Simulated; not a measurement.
`[BH2][GaH][OH]` + `OC(F)Cl` → `BOC(F)Cl` + `[OH][GaH2]`  (cleavage of the B–Ga bond)

Gas-phase electronic energies from the program, PBE0-D4/def2-TZVP geometries. CCSD(T)/CBS is the MP2 limit (def2-TZVPP, def2-QZVPP) plus CCSD(T) − MP2 in def2-TZVPP, frozen cores. Functionals use def2-TZVPP. For Ga outer-core shells are correlated without core-valence functions, which leaves a few kJ/mol of doubt a bond. Scalar relativity is left out up to krypton. Each species was taken in one conformer, which may not be the lowest.

CCSD(T)/CBS gives -1.45 eV.

Question: Another level gave -1.53 eV. Which?
A. revPBE/def2-TZVPP
B. PBE-D4/def2-TZVPP
C. r2SCAN/def2-TZVPP
D. B2PLYP/def2-TZVPP

Answer: D. B2PLYP -1.53, r2SCAN -1.46, PBE-D4 -1.40, revPBE -1.34 eV.

Largest T1 diagnostic among the species: 0.015.

At CCSD(T), def2-SVP lies −0.22 eV from the extrapolated value and def2-TZVPP −0.05 eV. From BLYP to BHLYP (50 % exact exchange), in def2-TZVPP and without D4, ΔE moves by −0.08 eV.

CCSD(T)/CBS has its own doubt, a few kJ/mol and more with outer-core shells, so smaller differences from it don't rank the levels.

Wall-clock times of runs on species here (5 to 8 atoms): CCSD(T)/def2-SVP single point (4 runs), 1.2 to 6 s each; PBE0-D4/def2-TZVP vibrational analysis (4 runs), 47 s to 2.7 min each. They ran on 2 threads of Arm Neoverse V1 or Arm Neoverse V2 (where recorded). Some hosts were shared, and the program was a development build.
